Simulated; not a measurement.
Reactions of CH7BO2Si (`B[SiH](O)OC`).

Isolated molecules relaxed with PBE0-D4/def2-TZVP; ΔE leaves out vibrations. CBS: MP2 limit from def2 TZ/QZ plus the TZ coupled-cluster correction, frozen cores. This one scheme is used for every species. Functionals use def2-TZVPP. For Ge outer-core shells are correlated without core-valence functions, which leaves a few kJ/mol of doubt a bond. Scalar relativity is left out up to krypton. One conformer a species, not always the lowest.

```tsv
reaction	CCSD/CBS(def2) (kcal/mol)	r2SCAN-D4 (kcal/mol)
`B[SiH](O)OC` + H₂ → `B[SiH2]O` + CH₃OH	21.5	22.5
`B[SiH](O)OC` + SiH₄ → `B[SiH](O)[SiH3]` + CH₃OH	27.0	24.2
`B[SiH](O)OC` + `O[SiH2]O` → `CO[SiH](O)O[SiH2]O` + BH₃	-40.5	-39.3
`B[SiH](O)OC` → `B[SiH2]O` + `C=O`	52.4	52.8
`B[SiH](O)OC` + `FB1CC1` → `BB1CC1` + `CO[SiH](O)F`	-24.4	-27.1
`B[SiH](O)OC` + `C=O` → `B[SiH](O)C=O` + CH₃OH	28.5	25.5
`B[SiH](O)OC` + `F[CH2][GeH3]` → `CO[SiH](O)F` + `B[CH2][GeH3]`	-80.1	-79.0
`B[SiH](O)OC` + `[SiH3]OCS` → `CO[SiH](O)O[SiH3]` + `BCS`	-62.5	-61.2
`B[SiH](O)OC` → `OCOB[SiH3]`	24.6	20.6
`B[SiH](O)OC` + NH₃ → `CO[SiH](N)O` + BH₃	-23.1	-22.3
```

(1) Give the CCSD(T)/CBS values in the same order. (An estimate is asked.)

Largest T1 diagnostic: 0.016, for `B[SiH](O)C=O`.

Answers

(1) The program gave: 22.3, 26.4, -40.1, 52.2, -24.3, 27.9, -80.0, -61.8, 23.3, -22.7 kcal/mol.

Wall times of runs on species here (2 to 15 atoms): PBE0-D4/def2-TZVPP single point (22 runs), 0.05 to 3.6 s each on 2 to 4 threads, plus one NVIDIA H100 GPU for 2 of the runs; PBE0-D4/def2-TZVP vibrational analysis (18 runs), 0.15 s to 2.9 min each on 2 to 4 threads. They ran on various AMD EPYC, Arm Neoverse and Intel Xeon processors (where recorded). Some hosts and some GPUs were shared with other jobs. The program was a development build.
